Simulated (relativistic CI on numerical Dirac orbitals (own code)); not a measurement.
# Radial parameters of Mt82+

These numbers are calculated, not measured: Dirac-Coulomb-Breit CI, KLI orbitals optimised for each configuration, model QED, unscaled Slater integrals (own radial code, finite nucleus).

Slater integrals F^k, G^k are unscaled and averaged over j, outside the closed core [Ne]; ζ comes from projecting the Hamiltonian with its Breit term on Σ l·s of the shell.

- 3s²3p⁶3d⁹: ζ(3d) = 1.3525e+06 cm⁻¹; <r>(3d) = 0.1075, <r^2>(3d) = 0.01341 (bohr units).
- 3s²3p⁵3d¹⁰: ζ(3p) = 1.2616e+07 cm⁻¹; <r>(3p) = 0.1154, <r^2>(3p) = 0.01566 (bohr units).
- 3s²3p⁶3d⁸4s: F^2(3d,3d) = 949550, F^4(3d,3d) = 612560, ζ(3d) = 1.3644e+06, G^2(3d,4s) = 117990 cm⁻¹; <r>(3d) = 0.1071, <r^2>(3d) = 0.01332, <r>(4s) = 0.2154, <r^2>(4s) = 0.0526 (bohr units).

(1) Give the Racah parameters of the d shell in 3s²3p⁶3d⁸4s.

Averages of the first 10 configurations, taken without configuration mixing, which lowers the lowest level and can move excited configurations by several eV; other configurations of the list can lie among them:

```tsv
Configuration	Parity	States	Average energy above the lowest level (eV)
3s²3p⁶3d⁹	even	10	168.9
3s²3p⁵3d¹⁰	odd	6	1856.4
3s3p⁶3d¹⁰	even	2	3876.4
3s²3p⁶3d⁸4s	even	90	4193.2
3s²3p⁶3d⁸4p	odd	270	4959.6
3s²3p⁶3d⁸4d	even	450	5603.3
3s²3p⁴3d¹⁰4s	even	30	7555.8
3s²3p⁵3d⁹4s	odd	120	5867.7
3s²3p⁶3d⁸4f	odd	630	5955.9
3s²3p⁶3d⁷4s²	even	120	8274.3
```

Answers

(1) B = F²/49 − 5F⁴/441 = 12434 cm⁻¹ and C = 35F⁴/441 = 48616 cm⁻¹.

The calculation behind this took 1.2 s (wall time) on one thread (processor not recorded).
